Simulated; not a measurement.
Reactions of ClH3MgOSi, SMILES `[SiH3][O][Mg][Cl]`.

Isolated molecules relaxed with PBE0-D4/def2-TZVP; ΔE leaves out vibrations. CCSD(T)/CBS is the MP2 limit (def2-TZVPP, def2-QZVPP) plus CCSD(T) − MP2 in def2-TZVPP, frozen cores. This one scheme is used for every species. Functionals use def2-TZVPP. Elements past krypton have def2 core potentials. For Mg, Nb, Se, Sn outer-core shells are correlated without core-valence functions, which leaves a few kJ/mol of doubt a bond. Scalar relativity is left out up to krypton. Each species was taken in one conformer, which may not be the lowest.

| reaction | PBE0-D4 (kJ/mol) | HF/CBS(def2) (kJ/mol) | PBE-D4 (kJ/mol) | CCSD(T)/CBS(def2) (kJ/mol) |
| --- | --- | --- | --- | --- |
| `[SiH3][O][Mg][Cl]` + `[NH2][Zn][OH]` → `[NH2][Zn][O][SiH3]` + `[OH][Mg][Cl]` | 11 | 5 | 15 | 12 |
| `[SiH3][O][Mg][Cl]` + `C[SeH]` → `C[Se][SiH3]` + `[OH][Mg][Cl]` | 49 | 84 | 45 | 60 |
| `[SiH3][O][Mg][Cl]` + `[OH][SnH3]` → `[SiH3][O][SnH3]` + `[OH][Mg][Cl]` | 15 | 14 | 16 | 15 |
| `[SiH3][O][Mg][Cl]` + `C[SiH](N)O` → `C[SiH](N)O[SiH3]` + `[OH][Mg][Cl]` | 12 | 15 | 13 | 15 |
| `[SiH3][O][Mg][Cl]` + CH₃SH → `C[S][Mg][O][SiH3]` + HCl | 83 | 103 | 78 | 84 |
| `[SiH3][O][Mg][Cl]` + `CC[SiH](Cl)Cl` → `[Cl][Mg][Cl]` + `CC[SiH](Cl)O[SiH3]` | -67 | -86 | -61 | -63 |
| `[SiH3][O][Mg][Cl]` + `[F][SnH2][F]` → `[F][SnH]([F])[SiH3]` + `[OH][Mg][Cl]` | 71 | 114 | 62 | 85 |
| `[SiH3][O][Mg][Cl]` + `[OH][Nb]([F])(=[S])[Cl]` → `[F][Mg][O][SiH3]` + `[OH][Nb](=[S])([Cl])[Cl]` | 29 | 44 | 27 | 20 |
| `[SiH3][O][Mg][Cl]` + `[NH2][AlH][CH2][SiH3]` → `[NH2][Mg][O][SiH3]` + `[SiH3][CH2][AlH][Cl]` | 70 | 82 | 66 | 68 |
| `[SiH3][O][Mg][Cl]` + `CC(=N)[SiH3]` → `C/C([SiH3])=N\[SiH3]` + `[OH][Mg][Cl]` | 87 | 111 | 82 | 97 |

Largest T1 diagnostic: 0.023, for `[OH][Nb]([F])(=[S])[Cl]`.

Wall times of runs on species here (2 to 15 atoms): PBE-D4/def2-TZVPP single point (26 runs), 0.25 to 11 s each on 2 to 4 threads, plus one NVIDIA H100 GPU for 2 of the runs; PBE0-D4/def2-TZVP vibrational analysis (23 runs), 1.5 s to 5.3 min each on 2 to 4 threads, plus one NVIDIA H100 GPU for 2 of the runs. They ran on various AMD EPYC, Arm Neoverse and Intel Xeon processors (where recorded). Some hosts and some GPUs were shared, and the program was a development build.
